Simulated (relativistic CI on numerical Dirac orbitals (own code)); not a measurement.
Electric-dipole lines of Ts LIV

Method of calculation: Dirac-Coulomb-Breit CI, orbitals from a KLI potential per configuration, model QED (radiative potential, 1s self-energy scaled to tabulated hydrogen-like ionisation energies up to Z = 110 and extrapolated), unscaled Slater integrals (own radial code, finite nucleus).

Configuration list (outside the closed core [Kr] 4d10): 4f¹⁴5s²5p², 4f¹⁴5s²5p5d, 4f¹⁴5s5p³, 4f¹⁴5s²5d², 4f¹⁴5p⁴, 4f¹⁴5s²5p5f, 4f¹⁴5s5p²5d, 4f¹⁴5s²5p5g, 4f¹⁴5s²5f², 4f¹⁴5s5p²5f, 4f¹⁴5p²5d², 4f¹²5s²5p⁴, 4f¹⁴5s²5d5f, 4f¹⁴5s5p²5g, 4f¹⁴5s²5p6s, 4f¹⁴5s²5g². Levels of other configurations are missing.

```tsv
λ vac (Å)	Lower	Upper	A (s⁻¹)	log gf	S velocity/length
21.655	4f¹⁴5s²5p5d ³F°2 [6]	4f¹⁴5s²5d² ³F2 [73]	1.13e+13	0.60	0.96
21.834	4f¹⁴5s²5p² ³P1 [2]	4f¹⁴5s²5p5d ³P°1 [29]	9.86e+12	0.32	1.02
21.868	4f¹⁴5s²5p² ³P0 [1]	4f¹⁴5s²5p5d ³D°1 [7]	1.63e+13	0.55	1.01
21.927	4f¹⁴5s5p³ ³P°2 [4]	4f¹⁴5s5p²5d ³G3 [51]	4.53e+12	0.36	0.96
21.936	4f¹⁴5s²5p² ³P1 [2]	4f¹⁴5s²5p5d ³D°2 [26]	6.00e+12	0.34	1.01
21.958	4f¹⁴5s5p³ ¹P°1 [5]	4f¹⁴5s5p²5d ³F2 [54]	1.17e+13	0.63	0.94
21.971	4f¹⁴5s²5p5d ³P°2 [8]	4f¹⁴5s²5d² ³P2 [80]	9.91e+12	0.55	0.95
21.990	4f¹⁴5s²5p² ¹D2 [3]	4f¹⁴5s²5p5d ³F°3 [28]	1.04e+13	0.72	1.00
21.993	4f¹⁴5s5p³ ³P°2 [4]	4f¹⁴5s5p²5d ³D2 [50]	1.20e+13	0.64	0.94
22.004	4f¹⁴5s²5p5f ³G4 [22]	4f¹⁴5s²5d5f ³H°5 [148]	1.17e+13	0.97	0.96
22.050	4f¹⁴5s²5p5d ³F°3 [9]	4f¹⁴5s²5d² ¹G4 [79]	1.16e+13	0.88	0.96
22.052	4f¹⁴5s5p³ ¹P°1 [5]	4f¹⁴5s5p²5d ³D1 [53]	1.59e+13	0.54	0.95
22.079	4f¹⁴5s²5p² ¹D2 [3]	4f¹⁴5s²5p5d ³D°2 [26]	7.60e+12	0.44	1.01
22.081	4f¹⁴5s5p³ ³P°2 [4]	4f¹⁴5s5p²5d ³D3 [48]	8.19e+12	0.62	0.96
22.121	4f¹⁴5s5p³ ³D°3 [19]	4f¹⁴5s5p²5d ³F4 [142]	9.47e+12	0.80	0.94
22.128	4f¹⁴5s²5p5d ³P°2 [8]	4f¹⁴5s²5d² ³F3 [78]	5.45e+12	0.45	0.96
22.152	4f¹⁴5s²5p5d ³F°3 [9]	4f¹⁴5s²5d² ³F3 [78]	7.04e+12	0.56	0.95
22.192	4f¹⁴5s²5p5f ³G3 [16]	4f¹⁴5s²5d5f ³H°4 [137]	1.29e+13	0.93	0.95
22.287	4f¹⁴5s²5p5d ³D°1 [7]	4f¹⁴5s²5d² ³F2 [73]	1.27e+13	0.68	0.96
24.526	4f¹⁴5s²5p² ³P1 [2]	4f¹⁴5s5p³ ³S°1 [23]	9.05e+12	0.39	1.00
24.587	4f¹⁴5s²5p5d ³F°3 [9]	4f¹⁴5s5p²5d ¹F3 [75]	5.87e+12	0.57	0.94
24.647	4f¹⁴5s²5p² ¹D2 [3]	4f¹⁴5s5p³ ³P°1 [25]	7.35e+12	0.30	0.99
24.672	4f¹⁴5s²5p5d ³F°4 [32]	4f¹⁴5s5p²5d ³F4 [179]	9.35e+12	0.89	0.94
24.676	4f¹⁴5s²5p5d ³F°2 [6]	4f¹⁴5s5p²5d ³G3 [51]	6.32e+12	0.61	0.94
24.701	4f¹⁴5s²5p² ¹D2 [3]	4f¹⁴5s5p³ ¹D°2 [24]	9.61e+12	0.64	1.00
24.717	4f¹⁴5s²5p² ³P0 [1]	4f¹⁴5s5p³ ¹P°1 [5]	5.70e+12	0.19	1.00
24.786	4f¹⁴5s²5p5d ³F°3 [28]	4f¹⁴5s5p²5d ³F3 [153]	1.10e+13	0.85	0.95
24.787	4f¹⁴5s²5p5f ³G4 [22]	4f¹⁴5s5p²5f ¹G°4 [130]	6.84e+12	0.75	0.94
24.832	4f¹⁴5s²5p5d ³D°1 [7]	4f¹⁴5s5p²5d ³F2 [54]	9.75e+12	0.65	0.93
24.884	4f¹⁴5s²5p5f ³G4 [22]	4f¹⁴5s5p²5f ³G°5 [129]	6.23e+12	0.80	0.95
24.901	4f¹⁴5s²5p5f ³D3 [21]	4f¹⁴5s5p²5f ³F°4 [128]	7.16e+12	0.78	0.94
25.031	4f¹⁴5s²5p5d ³F°3 [9]	4f¹⁴5s5p²5d ³F4 [69]	4.13e+12	0.54	0.94
25.171	4f¹⁴5s²5p5d ³P°2 [8]	4f¹⁴5s5p²5d ³D3 [68]	7.53e+12	0.70	0.94
42.292	4f¹⁴5s²5p5d ³F°2 [6]	4f¹⁴5s²5p5f ³G3 [16]	1.83e+12	0.54	1.01
42.433	4f¹⁴5s5p²5d ³D2 [11]	4f¹⁴5s5p²5f ³F°3 [31]	2.03e+12	0.58	0.99
42.533	4f¹⁴5s²5p5d ³F°3 [28]	4f¹⁴5s²5p5f ³G4 [89]	2.77e+12	0.83	0.96
47.212	4f¹⁴5s²5p² ³P2 [12]	4f¹⁴5s²5p5d ³D°3 [39]	2.62e+12	0.79	0.97
47.717	4f¹⁴5s5p³ ³D°3 [19]	4f¹⁴5s5p²5d ³F4 [69]	1.73e+12	0.72	0.91
48.515	4f¹⁴5s²5p² ³P1 [2]	4f¹⁴5s²5p5d ³P°2 [8]	1.32e+12	0.37	0.98
48.520	4f¹⁴5s²5p5d ³D°3 [39]	4f¹⁴5s²5d² ³F4 [97]	3.69e+12	1.07	0.93
48.949	4f¹⁴5s5p³ ³P°2 [4]	4f¹⁴5s5p²5d ³D3 [13]	1.19e+12	0.48	0.92
49.104	4f¹⁴5s²5p² ¹D2 [3]	4f¹⁴5s²5p5d ³F°3 [9]	1.22e+12	0.49	1.00
50.193	4f¹⁴5s5p²5d ³D3 [13]	4f¹⁴5s5p²5f ³F°4 [34]	1.31e+12	0.65	1.04
50.396	4f¹⁴5s²5p5d ³P°2 [8]	4f¹⁴5s²5p5f ³D3 [21]	1.31e+12	0.54	1.00
50.502	4f¹⁴5s²5p5d ³F°3 [9]	4f¹⁴5s²5p5f ³G4 [22]	1.18e+12	0.61	1.02
```

Terms are leading LS components. Brackets give the number of a level in order of energy, since labels repeat. The list gives strong lines, with weight on those to low levels, among the lowest 200 of 577 levels, so that lines to higher ones, which can be the strongest, are missing. Levels whose partners in the same complex of configurations lie outside the list can be far off, and so can their lines. Rates are taken at the computed energies, electric ones in the length gauge. A velocity-to-length ratio far from 1 marks an uncertain rate.

At this charge energies of transitions that change n are usually good to better than 1 %, and those within a shell (Δn = 0) to a few per cent.

From the table, what is the radiative lifetime of 4f¹⁴5s²5d² ³F2?

The listed rates from this level add up to about 2.40e+13 s⁻¹, 98 % of its decay; with all channels τ = 4.09e-14 s.

LS names give the leading component of a level, which can be under half, so a name can repeat, a term be missing and a line seem to break the LS rules.

Timing: the calculation behind this took 1.2 s (wall time) on one thread (processor not recorded).
